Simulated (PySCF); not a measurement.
These are PySCF with TPSSh-D3(BJ)/def2-TZVP // TPSS-D3(BJ)/def2-SVP values and carry that method's errors. Isolated molecules, 0 K electronic values unless said otherwise. One relaxed conformer stands for a flexible species; it need not be the lowest. 

Reference species: [Zn(N(CH3)2)(Br)] (neutral, multiplicity 1).

```yaml
LUMO: -1.36 eV
charge on the central atom (meta-Löwdin): 1.14 e
coordination_number: 2
```

Changed species: [Zn(N(CH3)2)2] (0 of 2 N(CH3)2 replaced by Br; the reference has 1 of 2 N(CH3)2 replaced by Br).

Q: Predict the effect on the LUMO, charge on the central atom (meta-Löwdin) and coordination number.

A: the LUMO increases by 0.80 eV, to -0.56 eV; the charge on the central atom (meta-Löwdin) decreases by 0.02 e, to 1.12 e; the coordination number stays essentially unchanged.
